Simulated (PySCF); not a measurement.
Species: thionyl aniline, C6H5NOS.
InChI=1S/C6H5NOS/c8-9-7-6-4-2-1-3-5-6/h1-5H

Torsions of this conformer, `[O:1]=[S:2]=[N:3][c:4]1[cH:5][cH:6][cH:7][cH:8][cH:9]1`: S2–N3–C4–C5 -179°.

The closed-shell ground state was solved at several levels (PySCF, density fitting, gas phase, non-relativistic). The structure is a single PBE0-D3(BJ)/def2-TZVP conformer in the gas phase; no vibrational or solvent corrections.

```tsv
level	basis functions	total energy (Eh)	HOMO (eV)	LUMO (eV)	gap (eV)	dipole (D)
KT3/pcSseg-2	401	-768.4101	-6.32	-3.49	2.83	2.55
PBE0/pcSseg-2	401	-759.3863	-7.24	-2.79	4.45	2.45
wB97X-D/pcSseg-2	401	-759.8043	-8.88	-1.14	7.74	2.30
```

Question: Estimate the row for B97-2/pcSseg-2, a basis of 401 functions; the other rows only guide the guess.

Answer: Total energy -759.8361 Eh, HOMO -7.00 eV, LUMO -2.82 eV, gap 4.18 eV, dipole 2.48 D.

Question: Over all these levels, which gives the widest orbital gap and which the narrowest?

Answer: wB97X-D/pcSseg-2 (range-separated hybrid) has the widest, 7.74 eV, and KT3/pcSseg-2 (GGA) the narrowest, 2.83 eV. From the narrowest to the widest the HOMO moves by -2.56 eV and the LUMO by +2.35 eV.

Question: In the pcSseg-2 basis, how does the gap go with the fixed share of exact exchange?

Answer: KT3 (0 %) 2.83 eV; B97-2 (21 %) 4.18 eV; PBE0 (25 %) 4.45 eV. Each rise in the share widens the gap here.

Question: How far do the dipole and the HOMO energy spread over the levels?

Answer: The dipole runs from 2.30 to 2.55 D (mean 2.45 D) and the HOMO from -8.88 to -6.32 eV.

Note: wB97X-D ran without an empirical dispersion term, which enters the total energy and its gradient alone.

Wall-clock times with 14 atoms in the input: KT3/pcSseg-2 NMR shielding, 63 s; PBE0/pcSseg-2 NMR shielding, 63 s; B97-2/pcSseg-2 NMR shielding, 64 s; wB97X-D/pcSseg-2 NMR shielding, 80 s. They ran on 2 threads of Intel Xeon Platinum 8488C. Each time covers all that its run computed. The hosts were shared, so the times are rough.
